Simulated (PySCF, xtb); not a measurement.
B(F)3(OMe2) (C2H6BF3O), SMILES COC.FB(F)F (of its parts, which are bonded in the computed structure), neutral, multiplicity 1.

GFN2-xTB (xtb) at its own geometry gives an orbital gap of 10.39 eV and a dipole moment of 6.15 D.

The structure is a stationary point at PBE-D3(BJ)/def2-SVP. The isomer is the one that the SMILES or the coordinates give; other isomers of the formula were not compared.

### Question
What does PBE/def2-TZVP (PySCF) give? (Estimate from the structure and the level; the computed values follow.)

### Answer
gap 7.65 eV (levels -7.83 and -0.18 eV), dipole 4.99 D.
